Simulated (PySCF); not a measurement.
Al(H)2(F)(NH3) (AlFH₅N), SMILES N.[F][AlH2] (of its parts, which are bonded in the computed structure), neutral, multiplicity 1. Atoms are numbered in the order given.

```xyz
8

Al     0.6206    -0.3289     0.0000
H      1.4032    -0.2847     1.3810
H      1.4032    -0.2847    -1.3810
F     -0.7984    -1.2366     0.0000
N     -0.3146     1.5027     0.0000
H     -0.9095     1.5848    -0.8203
H      0.3321     2.2864     0.0000
H     -0.9095     1.5848     0.8203
```
Charge 0, spin multiplicity 1.

Coordinates come from a B3LYP-D3(BJ)/def2-TZVP optimisation.

Calculation: PySCF with HF/def2-TZVPD.

Mulliken values depend strongly on the basis, most of all with diffuse functions as here. ESP charges are fitted to the potential on shells at 1.4 to 2.0 van der Waals radii. Atomic charges (e):

```csv
atom,meta-Löwdin,Mulliken,ESP fit,IAO
Al1,0.85,0.56,1.05,1.03
H2,-0.24,-0.20,-0.38,(withheld)
H3,-0.24,-0.20,-0.38,(withheld)
F4,-0.65,-0.49,-0.52,(withheld)
N5,-0.50,-0.59,-0.83,-0.64
H6,0.26,0.31,0.36,(withheld)
H7,0.26,0.31,0.34,(withheld)
H8,0.26,0.31,0.36,(withheld)
```

Problem. What belongs in the gaps? (Estimate from the structure and the level; the computed values follow.)

Solution. 
- H2, IAO: -0.30
- H3, IAO: -0.30
- F4, IAO: -0.67
- H6, IAO: 0.30
- H7, IAO: 0.29
- H8, IAO: 0.30
